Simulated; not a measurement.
Input:

Input:
```yaml
crystal:
  periodic: [false, false, false]
  atoms:
    - {symbol: Bi, position_ang: [-0.25936826, -0.14047736, 0.35475257]}
    - {symbol: Cl, position_ang: [-0.27877501, 1.98066989, -0.88423080]}
    - {symbol: Cl, position_ang: [1.54510241, -1.29480986, -0.84779644]}
basis:
  gaussian:
    orbitals: def2-TZVP
hamiltonian:
  xc: {name: HF}
magnetization: {spin_polarized: true, initial_magnetization: 1}
relax: {f_tol: 0.003, max_steps: 100}
```

Q: Predict the final energy.

A: -1132.67204 Eh (HF/def2-TZVP). The basis has 124 functions.
